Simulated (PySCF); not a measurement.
# Radial density of Pa⁸⁸⁺ (protactinium, charge +88)

UHF, [He] 2s1, 2S determinant. Computed with PySCF 2.14 in an even-tempered Gaussian basis (18 s from 78 bohr⁻², ratio 2.2; 8 p from 120 bohr⁻², ratio 2.4; 5 d from 360 bohr⁻², ratio 2.4; 5 f from 530 bohr⁻², ratio 2.4; 4 g from 800 bohr⁻², ratio 2.4), with the spin-free X2C one-electron Hamiltonian (Gaussian nucleus).

```
r (bohr)  4πr²ρ (e/bohr)  4πr²(ρα − ρβ)
  0.0114           102.6         2.7878
  0.0192           49.46         0.3776
  0.0323           21.24        11.8146
  0.0544           18.43        18.0603
  0.0914           4.424         4.4227
   0.154         0.08186         0.0819
   0.259       3.761e-05         0.0000
```

Densities and radii are taken from the X2C orbitals without a picture-change correction, which distorts them close to the nucleus.
